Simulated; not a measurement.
Q: Name a neutral molecule of C, F, O, Si and H with LUMO energy (ωB97M-V/def2-TZVPP) between 1.55 and 1.85 eV and HOMO–LUMO gap (PBE/def2-TZVPP) between 5.25 and 5.55 eV (PBE0-D4/def2-TZVP geometry).

A: `O=COC(F)[SiH3]` (1.75 eV, 5.38 eV); `OC[SiH2]F` (1.67 eV, 5.26 eV); `C#CO[SiH2]F` (1.65 eV, 5.26 eV); `F[SiH2]C1CO1` (1.72 eV, 5.47 eV); `C[C@H]1O[Si@H]1F` (1.80 eV, 5.54 eV); `OC1=C(F)[SiH]1F` (1.57 eV, 5.45 eV). Other molecules can fit too; these were computed, each in one conformer that needn't be the lowest.

Wall times of runs on species here: PBE0-D4/def2-TZVP vibrational analysis (3 runs), 1.8 to 4.3 min each. They ran on 2 to 4 threads of Arm Neoverse V1 or Intel Xeon at 2.5 GHz. Shared hosts; development build.
